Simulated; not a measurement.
Reaction (redistribution): `[OH][Al]([Cl])[Br]` + `O[B-]1(O)OC(C(F)(F)F)=CC(C(F)(F)F)=[O+]1` → `[OH][Al-]1([Cl])[O]C(C(F)(F)F)=CC(C(F)(F)F)=[O+]1` + `OB(O)Br`

Gas-phase electronic energies from the program, PBE0-D4/def2-TZVP geometries. CCSD(T)/CBS is the MP2 limit (def2-TZVPP, def2-QZVPP) plus CCSD(T) − MP2 in def2-TZVPP, frozen cores. Functionals use def2-TZVPP. B3LYP here is the variant with VWN-RPA as its local correlation; programs differ in this. HSE06 is defined as in plane-wave codes. For Br outer-core shells are correlated without core-valence functions, which leaves a few kJ/mol of doubt a bond. Scalar relativity is left out up to krypton. Each species was taken in one conformer, which may not be the lowest.

```tsv
level	ΔE (eV)
B3LYP-D4	-0.93
ωB97X-V	-0.85
ωB97M-V	-0.84
PBE	-0.78
r2SCAN	-0.84
HSE06	-0.80
SCS-MP2/def2-TZVPP	-0.87
CCSD(T)/def2-TZVPP	-0.83
```

Problem. What does CCSD(T)/CBS give? (An estimate is asked.)

Solution. Computed: -0.86 eV. The listed levels differ from it by -0.07, 0.01, 0.02, 0.08, 0.02, 0.06, -0.01, 0.03 eV.

Largest T1 diagnostic among the species: 0.015.

From BLYP to BHLYP (50 % exact exchange), in def2-TZVPP and without D4, ΔE moves by −0.04 eV. In def2-TZVPP, CCSD(T) changes the Hartree–Fock value by +0.17 eV (the triples alone add +0.03 eV) and MP2 changes it by +0.17 eV.

CCSD(T)/CBS has its own doubt, a few kJ/mol and more with outer-core shells, so smaller differences from it don't rank the levels.

Wall-clock times of runs on species here (5 to 19 atoms): PBE0-D4/def2-TZVPP single point (4 runs), 1 to 6 s each on 2 to 11 threads, plus one NVIDIA H100 GPU for 2 of the runs; CCSD(T)/def2-TZVPP single point (4 runs), 19 s to 1.9 min each on 2 to 11 threads, plus one NVIDIA H100 GPU for 2 of the runs. The processor was AMD EPYC 7R13 (where recorded). Some hosts were shared with other jobs. The program was a development build.
